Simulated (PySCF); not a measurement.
# Hs⁹³⁺: ionisation energy

Hs⁹³⁺ [Ne] 3s2 3p3 (4S) → Hs⁹⁴⁺ [Ne] 3s2 3p2 (3P), as a difference of total energies. All numbers are calculated (PySCF 2.14, no relativity, point nucleus, in an uncontracted even-tempered set (16 s from 40 bohr⁻², ratio 2.5; 10 p from 52 bohr⁻², ratio 2.5; 4 d from 190 bohr⁻², ratio 2.7; 4 f from 290 bohr⁻², ratio 2.7)). Correlated levels: outer shells: 1s2 frozen; virtual orbitals above 40 to 60 times the deepest correlated orbital energy dropped. The calculations carry no spin-orbit coupling.

```tsv
method	ionisation energy (eV)
UHF	14268.8
LDA	14268.1
PBE	14269.8
PBE0	14269.9
r2SCAN	14271.1
PW91	14270.8
revPBE	14269.7
MP2 (outer shells)	14268.2
SCS-MP2 (outer shells)	14267.8
```

Spin-orbit coupling is strong in these open shells (close to jj coupling). The scalar numbers leave it out and a first-order estimate fails, so it can dominate the gap to the real levels.

The ground level that NIST lists for one species does not belong to the high-spin term computed here, so part of any gap is the choice of state.

All relativistic terms are absent from these numbers, so their closeness to the reference says little about the methods.

For comparison: 14800 ± 400 eV (theoretical estimate listed by NIST; NIST Atomic Spectra Database, ionization energies).
